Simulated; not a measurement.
CH₈ClFSi₃, SMILES C[Si@H](Cl)[Si@@H](F)[SiH3].

Geometry: B3LYP-D3(BJ)/def2-SVP. The structure was generated by enumeration; whether it is a known compound was not checked. Other conformers were not sampled.

Two levels are set side by side: PBE/def2-SVPD and CAM-B3LYP/def2-SVPD. Energy differences of separate SCF runs at the same geometry; the states with an electron removed or added have multiplicity 2 and 2. Differences are taken from unrounded values.

```tsv
quantity	CAM-B3LYP	PBE	PBE minus CAM-B3LYP
vertical ionisation energy (eV)	9.74	9.21	-0.53
vertical singlet–triplet gap (eV)	5.05	4.34	-0.71
```
